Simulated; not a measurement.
Pu27+, 67 electrons, occupied as [Kr] 4d10 4f14 5s2 5p5 (the NIST ground configuration).

Calculated with a radial shooting solver on a logarithmic mesh with Libxc functionals: scalar-relativistic Kohn-Sham, exchange-only LDA, spin-polarised, spherical densities, point nucleus; open shells are filled with parallel spins first (spin-orbit coupling, left out, can overturn this in heavy ions).

Energy parts (hartree):
| part | energy |
|---|---|
| total | -29253.1485 |
| kinetic | 34835.9564 |
| electron-nucleus | -72664.2389 |
| Hartree | 9014.6409 |
| exchange | -439.5069 |

Orbitals (lengths in bohr, moments of r in powers of bohr):
| orbital | occ. | eigenvalue (hartree) | <1/r> |
|---|---|---|---|
| 1s up | 1 | -4521.863 | 128.0 |
| 1s down | 1 | -4521.850 | 128.0 |
| 2s up | 1 | -874.0060 | 30.15 |
| 2s down | 1 | -873.9980 | 30.15 |
| 2p up | 3 | -724.8338 | 24.82 |
| 2p down | 3 | -724.8231 | 24.82 |
| 3s up | 1 | -241.4358 | 11.10 |
| 3s down | 1 | -241.4269 | 11.10 |
| 3p up | 3 | -200.2534 | 9.606 |
| 3p down | 3 | -200.2438 | 9.606 |
| 3d up | 5 | -165.9192 | 8.894 |
| 3d down | 5 | -165.9100 | 8.894 |
| 4s up | 1 | -80.81654 | 4.876 |
| 4s down | 1 | -80.80178 | 4.876 |
| 4p up | 3 | -67.28104 | 4.269 |
| 4p down | 3 | -67.26454 | 4.270 |
| 4d up | 5 | -54.17342 | 3.871 |
| 4d down | 5 | -54.15485 | 3.872 |
| 4f up | 7 | -40.48484 | 3.551 |
| 4f down | 7 | -40.46559 | 3.553 |
| 5s up | 1 | -35.90754 | 2.362 |
| 5s down | 1 | -35.83242 | 2.365 |
| 5p up | 3 | -31.13851 | 2.104 |
| 5p down | 2 | -31.05830 | 2.105 |

The highest occupied level is 5p down at -845.14 eV. Spin moment in Bohr magnetons: 1. For comparison, the ionisation energy in NIST's Atomic Spectra Database is 850 eV (theoretical). In exact Kohn-Sham theory the highest level is minus the ionisation energy; the functional's error, spin-orbit coupling or QED terms that a run lacks, the filling of open shells and the uncertainty of a tabulated value can all part the two. The density falls to 0.001 e/bohr^3 at r = 1.48 bohr. Summed over all electrons, <r^2> = 7.748 bohr^2, which gives a Langevin (diamagnetic) susceptibility term of -6.14 x 10^-6 cm^3/mol.

Time and hardware: the calculation behind this needed 0.26 s of wall time on one thread (processor not recorded).
